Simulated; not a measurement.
The mendelevium ion Md5+, 96 electrons, occupied as [Rn] 5f10. Method: scalar-relativistic Kohn-Sham, exchange-only LDA, spin-polarised, spherical densities, point nucleus; open shells are filled with parallel spins first (spin-orbit coupling, left out, can overturn this in heavy ions); computed with a radial shooting solver on a logarithmic mesh with Libxc functionals.

Normalised radial functions P(r) = r R(r), r in bohr:

r,5d down,6p down,5f down
0.001827,0.0002,0.0089,0.0000
0.002109,0.0003,0.0111,0.0000
0.002436,0.0005,0.0139,0.0000
0.002813,0.0007,0.0173,0.0000
0.003249,0.0010,0.0215,0.0000
0.003783,0.0015,0.0269,0.0000
0.004368,0.0021,0.0332,0.0000
0.005045,0.0031,0.0408,0.0000
0.005827,0.0045,0.0499,0.0000
0.006729,0.0065,0.0607,0.0001
0.007771,0.0093,0.0734,0.0001
0.008975,0.0134,0.0879,0.0002
0.01036,0.0191,0.1042,0.0003
0.01197,0.0271,0.1221,0.0005
0.01394,0.0390,0.1418,0.0009
0.01609,0.0545,0.1603,0.0014
0.01859,0.0753,0.1770,0.0024
0.02146,0.1030,0.1896,0.0038
0.02479,0.1389,0.1954,0.0062
0.02863,0.1842,0.1910,0.0100
0.03306,0.2395,0.1730,0.0158
0.03818,0.3043,0.1385,0.0246
0.0441,0.3760,0.0857,0.0378
0.05134,0.4532,0.0116,0.0584
0.05929,0.5182,-0.0707,0.0863
0.06847,0.5619,-0.1546,0.1246
0.07908,0.5680,-0.2249,0.1751
0.09132,0.5192,-0.2635,0.2387
0.1055,0.4015,-0.2533,0.3145
0.1218,0.2105,-0.1838,0.3982
0.1407,-0.0424,-0.0582,0.4817
0.1625,-0.3255,0.1017,0.5519
0.1891,-0.5989,0.2635,0.5931
0.2184,-0.7665,0.3580,0.5816
0.2522,-0.7843,0.3510,0.5048
0.2913,-0.6176,0.2249,0.3544
0.3364,-0.2745,0.0018,0.1338
0.3885,0.1892,-0.2560,-0.1396
0.4487,0.6792,-0.4623,-0.4346
0.5182,1.0889,-0.5358,-0.7117
0.5985,1.3335,-0.4335,-0.9317
0.6967,1.3747,-0.1510,-1.0709
0.8047,1.2334,0.2114,-1.1045
0.9293,0.9829,0.5715,-1.0514
1.073,0.6998,0.8456,-0.9335
1.239,0.4452,0.9834,-0.7776
1.431,0.2519,0.9765,-0.6089
1.653,0.1257,0.8525,-0.4474
1.909,0.0546,0.6604,-0.3066
2.205,0.0202,0.4531,-0.1941
2.567,0.0058,0.2645,-0.1083
2.964,0.0015,0.1371,-0.0557
3.424,0.0003,0.0605,-0.0252
3.954,0.0000,0.0223,-0.0098
4.566,0.0000,0.0067,-0.0032

5d down: eigenvalue -207.03 eV, 2 radial nodes at r = 0.138, 0.367 bohr, <r> = 0.723 bohr, 90 % of the charge inside 1.05 bohr. 6p down: eigenvalue -81.878 eV, 4 radial nodes at r = 0.0524, 0.149, 0.337, 0.742 bohr, <r> = 1.45 bohr, 90 % of the charge inside 2.07 bohr. 5f down: eigenvalue -67.830 eV, 1 radial node at r = 0.362 bohr, <r> = 0.975 bohr, 90 % of the charge inside 1.51 bohr.

Cost: the calculation behind this took 0.35 s of wall time on one thread (processor not recorded).
